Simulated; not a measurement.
The same ligand exchange along the group B, Al, In.

Calculated with an electronic-structure code (gas phase, PBE0-D4/def2-TZVP geometries, no zero-point term in ΔE). CCSD(T)/CBS adds triple-zeta CCSD(T) − MP2 to the extrapolated MP2 energy (def2 sets, frozen cores). This one scheme is used for every species. Functionals use def2-TZVPP. Elements past krypton have def2 core potentials. For Br, In outer-core shells are correlated without core-valence functions, which leaves a few kJ/mol of doubt a bond. Scalar relativity is left out up to krypton. Each species was taken in one conformer, which may not be the lowest.

```tsv
reaction	revPBE-D4 (eV)	B97M-V (eV)
`CB(N)Br` + NH₃ → `CB(N)N` + HBr	0.04	0.03
`[CH3][Al]([NH2])[Br]` + NH₃ → `[CH3][Al]([NH2])[NH2]` + HBr	0.90	0.90
`[CH3][In]([NH2])[Br]` + NH₃ → `[CH3][In]([NH2])[NH2]` + HBr	1.46	1.55
```

(1) Give the CCSD(T)/CBS values in the same order. (Best estimate.)

Largest T1 diagnostic: 0.013, for `[CH3][In]([NH2])[NH2]`.

Answers

(1) Computed: 0.05, 0.91, 1.48 eV.

Wall times of runs on species here: PBE0-D4/def2-TZVP vibrational analysis (8 runs), 3.5 s to 3.9 min each. They ran on 2 to 4 threads of various AMD EPYC and Intel Xeon processors (where recorded). Some shared hosts; development build.
